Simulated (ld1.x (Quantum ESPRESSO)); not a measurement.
# Transferability test, ultrasoft potential for thulium

| Property | Result |
| --- | --- |
| Element | thulium (Tm) |
| Generator | ld1.x (Quantum ESPRESSO) 7.5 |
| Type | ultrasoft |
| Functional | PBE |
| Relativity | scalar-relativistic |
| Frozen core | [Kr] |
| Valence charge | 33 |
| Reference configuration | 4d10 4f13 5s2 5p6 5d0 6s1 6p1 |
| Partial waves | 5s (bound): rcut 1.60, rcutus 1.80 bohr; 6s (bound): rcut 1.60, rcutus 1.80 bohr; 5p (bound): rcut 2.60, rcutus 3.10 bohr; 6p (bound): rcut 2.60, rcutus 3.10 bohr; 4d (bound): rcut 0.95, rcutus 1.05 bohr; 5d (bound, empty): rcut 0.95, rcutus 1.05 bohr; 4f (bound): rcut 1.10, rcutus 1.25 bohr; 4f channel at 1.05 Ry: rcut 1.10, rcutus 1.25 bohr |
| Local potential | all-electron potential smoothed inside 2.60 bohr (lloc = -1) |
| Core correction | none |
| Augmentation charge | PSQ, radius 1.00 bohr |

Energies are relative to the spin-unpolarised reference configuration 4d10 4f13 5s2 5p6 5d0 6s1 6p1; without spin polarisation the order of configurations can differ from experiment. Not all tests gave a result: test run stopped at test 4 of 7 (negative rho).

```
        valence configuration  charge  ΔE all-electron (eV)  error AE − PS (meV)
4d10 4f13 5s2 5p6 5d0 6s2 6p0       0                -2.857                  +11
4d10 4f13 5s2 5p6 5d0 6s1 6p0      +1                 3.600                 -2.6
4d10 4f13 5s2 5p6 5d0 6s0 6p0      +2                15.700                  -31
```

Levels in the configuration 4d10 4f13 5s2 5p6 5d0 6s0 6p0:

| level | all-electron (eV) | pseudo (eV) |
| --- | --- | --- |
| 4d | -186.042 | -186.012 |
| 4f | -17.554 | -17.535 |
| 5s | -68.007 | -68.000 |
| 5p | -41.461 | -41.498 |

The run behind this took 2.9 s of wall time on one thread (processor not recorded).
